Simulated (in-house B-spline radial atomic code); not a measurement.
# RPA and G0W0 on r2SCAN0: Cn⁶⁺

Configuration [Rn] 5f14 6d5 7s1, highest spin, mean-field start r2SCAN0. Computed with an all-electron radial atomic-structure program (B-spline basis): all electrons, scalar-relativistic (spin-free one-electron X2C), finite nucleus, each spin shell either full or empty, empty states to l = 9 with an (l + 1/2)⁻⁴ tail; G0W0 by contour deformation at full frequency.

The configuration is carried over from the isoelectronic series.

Without the two-electron picture change, the correlation of inner shells comes somewhat too large for so heavy an element.

Command:
```bash
python run_gw.py task.json out
```
Settings (radii: box in bohr, nucleus in fm):
```
Z                        112
electrons                106
configuration            [Rn] 5f14 6d5 7s1
hamiltonian              x2c
method                   r2scan0
lmax                     9
rms_radius               6.07159
spin_polarised           True
box_radius               9.29
intervals                65
ion_configuration        [Rn] 5f14 6d5
```

Cost of the run: 38 s on 1 thread of Arm Neoverse N1, on a shared host.

Energies (hartree):

```tsv
term	value
mean-field total	-47013.38263
Hartree-Fock functional on these orbitals	-47001.34026
direct second order	-11.498
second-order exchange	2.7815
SOSEX correction	2.6573
```

Question: What is the RPA correlation energy, and what remains with SOSEX?

Answer: RPA gives -10.278 hartree (-2.64 eV per electron); RPA + SOSEX gives -7.6211, and the second-order doubles -8.7164 hartree (no singles). SOSEX takes back 26 % of the RPA value.

Quasi-particle levels (eV):

| level | occupied | mean field | Σx - vxc | Σc | QP weight | G0W0 |
| --- | --- | --- | --- | --- | --- | --- |
| 7s up | yes | -77.06 | -2.85 | ? | ? | ? |
| 6d up | yes | -86.40 | -4.96 | -0.58 | 0.969 | -91.93 |
| 6p down | yes | -143.74 | -6.01 | -0.50 | 0.958 | -150.25 |
| 6d down | no | -76.03 | 6.94 | -3.29 | 0.968 | -72.38 |

G0W0 = mean field + (Σx - vxc) + Σc, with Σc (partial-wave tail included) taken at the quasi-particle energy. Only the outer levels were computed. Levels of low weight are left out.

Question: Where does G0W0 put 7s up?

Answer: At -81.65 eV, with Σc = -1.74 eV and a quasi-particle weight of 0.977.

Question: What does it cost to remove one electron (to [Rn] 5f14 6d5) by differences of total energies, each species on its own start (correlation terms add to the Hartree-Fock functional)?

Answer: r2SCAN0 80.91 eV, Hartree-Fock functional 79.52 eV, + RPA 81.34 eV, + RPA + SOSEX 80.82 eV, + second order 81.86 eV.
